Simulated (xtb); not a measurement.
xtb input (GFN1-xTB):

```bash
xtb mol.xyz --gfn 1 --opt tight --chrg 0 --uhf 0
```
mol.xyz:
```
10

C     -2.49437676    -0.24390811     0.17900129
O     -1.16905712    -0.76383967     0.15498647
C     -0.22142770     0.12463961     0.55857328
C      0.93862166     0.22933050    -0.07012125
F      1.28787435    -0.44275223    -1.15160561
F      1.92733822     1.00945967     0.34749732
H     -3.15491799    -1.06498085    -0.08923785
H     -2.60817349     0.57156422    -0.54088329
H     -2.75300853     0.11898042     1.17951913
H     -0.40525946     0.72441451     1.44296500
```

Output:

```
           -------------------------------------------------
          |                Calculation Setup                |
           -------------------------------------------------

           -------------------------------------------------
          |                 G F N 1 - x T B                 |
           -------------------------------------------------

        Reference                      10.1021/acs.jctc.7b00118
      * Hamiltonian:
        H0-scaling (s, p, d)           1.850000    2.250000    2.000000
        zeta-weighting                 0.000000
      * Dispersion:
        s8                             2.400000
        a1                             0.630000
        a2                             5.000000
        s9                             0.000000
      * Repulsion:
        kExp                           1.500000
        rExp                           1.000000
      * Coulomb:
        alpha                          2.000000
        third order                    atomic
        anisotropic                    false
      * Halogen bond correction:
        rad-scale                      1.300000
        damping                        0.440000

          ...................................................
          :                      SETUP                      :
          :.................................................:
          :  # basis functions                  32          :
          :  # atomic orbitals                  32          :
          :  # shells                           20          :
          :  # electrons                        36          :
          :  # halogen bonds                     0          :
          :  max. iterations                   250          :
          :  Hamiltonian                  GFN1-xTB          :
          :  restarted?                      false          :
          :  GBSA solvation                  false          :
          :  PC potential                    false          :
          :  electronic temp.          300.0000000     K    :
          :  accuracy                    1.0000000          :
          :  -> integral cutoff          0.2500000E+02      :
          :  -> integral neglect         0.1000000E-07      :
          :  -> SCF convergence          0.1000000E-05 Eh   :
          :  -> wf. convergence          0.2000000E-04 e    :
          :  Broyden damping             0.4000000          :
          :  net charge                          0          :
          :  unpaired electrons                  0          :
          ...................................................

 iter      E             dE          RMSdq      gap      omega  full diag
   1    -23.5223790 -0.235224E+02  0.777E+00    5.47       0.0  T
   2    -23.5878486 -0.654695E-01  0.461E+00    5.08       1.0  T
   3    -23.5767132  0.111353E-01  0.215E+00    5.19       1.0  T
   4    -23.5966552 -0.199420E-01  0.303E-01    5.03       1.0  T
   5    -23.5972050 -0.549796E-03  0.445E-02    5.06       1.0  T
   6    -23.5972208 -0.158151E-04  0.876E-03    5.05       3.6  T
   7    -23.5972213 -0.448227E-06  0.149E-03    5.05      21.2  T
[...]
         6        2.0000           -0.6594693             -17.9451
         7        2.0000           -0.6319692             -17.1968
         8        2.0000           -0.6269383             -17.0599
         9        2.0000           -0.6231423             -16.9566
        10        2.0000           -0.6059738             -16.4894
        11        2.0000           -0.6014511             -16.3663
        12        2.0000           -0.5685662             -15.4715
        13        2.0000           -0.5642982             -15.3553
        14        2.0000           -0.5530465             -15.0492
        15        2.0000           -0.5341146             -14.5340
        16        2.0000           -0.5192878             -14.1305
        17        2.0000           -0.5109151             -13.9027
        18        2.0000           -0.4224185             -11.4946 (HOMO)
        19                         -0.2370239              -6.4497 (LUMO)
        20                         -0.1548781              -4.2144
        21                         -0.1261368              -3.4324
        22                         -0.0929593              -2.5296
        23                         -0.0828576              -2.2547
        24                         -0.0289745              -0.7884
        25                          0.0057072               0.1553
        26                          0.0811854               2.2092
        27                          0.1650719               4.4918
        28                          0.2367897               6.4434
        29                          0.2616746               7.1205
       ...                                ...                  ...
        32                          0.5784155              15.7395
      -------------------------------------------------------------
                  HL-Gap            0.1853945 Eh            5.0448 eV
             Fermi-level           -0.3297212 Eh           -8.9722 eV

  Mulliken/CM5 charges         n(s)   n(p)   n(d)
     1C     0.17257  0.05178   0.973  2.854  0.000
     2O    -0.41327 -0.50536   1.674  4.740  0.000
     3C     0.15021  0.12776   0.979  2.870  0.000
     4C     0.41359  0.45072   0.976  2.610  0.000
     5F    -0.22174 -0.24284   1.815  5.406  0.000
     6F    -0.24254 -0.26473   1.820  5.423  0.000
     7H     0.04650  0.10667   0.953  0.000  0.000
     8H     0.02545  0.08379   0.975  0.000  0.000
     9H     0.02420  0.08264   0.976  0.000  0.000
    10H     0.04503  0.10957   0.955  0.000  0.000

Wiberg/Mayer (AO) data.
largest (>0.10) Wiberg bond orders for each atom

 ---------------------------------------------------------------------------
     #   Z sym  total        # sym  WBO       # sym  WBO       # sym  WBO
 ---------------------------------------------------------------------------
     1   6 C    3.904 --     7 H    0.983     8 H    0.982     9 H    0.981
                             2 O    0.934
     2   8 O    2.120 --     3 C    1.020     1 C    0.934
     3   6 C    3.909 --     4 C    1.752     2 O    1.020    10 H    0.959
     4   6 C    3.772 --     3 C    1.752     5 F    0.964     6 F    0.945
     5   9 F    1.113 --     4 C    0.964
     6   9 F    1.087 --     4 C    0.945
     7   1 H    1.014 --     1 C    0.983
     8   1 H    1.010 --     1 C    0.982
     9   1 H    1.009 --     1 C    0.981
    10   1 H    0.999 --     3 C    0.959
 ---------------------------------------------------------------------------

Topologies differ in total number of bonds
Writing topology from bond orders to xtbtopo.mol

 dipole moment from electron density (au)
     X       Y       Z
  -1.2594   0.5335   0.6433  total (Debye):    3.842

           -------------------------------------------------
          |                Geometry Summary                 |
           -------------------------------------------------

      molecular mass/u    :       94.0601819
   center of mass at/Å    :        0.1714722      -0.0099929      -0.0292896
  moments of inertia/u·Å² :        0.5450238E+02   0.2621900E+03   0.3122291E+03
rotational constants/cm⁻¹ :        0.3093009E+00   0.6429547E-01   0.5399122E-01

 * 9 selected distances

     #   Z          #   Z                                           value/Å
     1   6 C        2   8 O                                       1.4146879 (max)
     2   8 O        3   6 C                                       1.3678906
     3   6 C        4   6 C                                       1.3222815
     4   6 C        5   9 F                                       1.3196224
     4   6 C        6   9 F                                       1.3270530
     1   6 C        7   1 H                                       1.0908811
     1   6 C        8   1 H                                       1.0971375
     1   6 C        9   1 H                                       1.0970125
     3   6 C       10   1 H                                       1.0858315 (min)

 * 4 distinct bonds (by element types)

   Z      Z             #   av. dist./Å        max./Å        min./Å
   1 H    6 C           4     1.0927156     1.0971375     1.0858315
   6 C    6 C           1     1.3222815     1.3222815     1.3222815
   6 C    8 O           2     1.3912893     1.4146879     1.3678906
   6 C    9 F           2     1.3233377     1.3270530     1.3196224

optimized geometry written to: xtbopt.xyz

           -------------------------------------------------
Note: The following floating-point exceptions are signalling: IEEE_DENORMAL
normal termination of xtb
          | TOTAL ENERGY              -23.445322469387 Eh   |
          | GRADIENT NORM               0.000391100572 Eh/α |
          | HOMO-LUMO GAP               5.044842363269 eV   |
           -------------------------------------------------

------------------------------------------------------------------------
------------------------------------------------------------------------
 total:
 SCF:
 ANC optimizer:
```
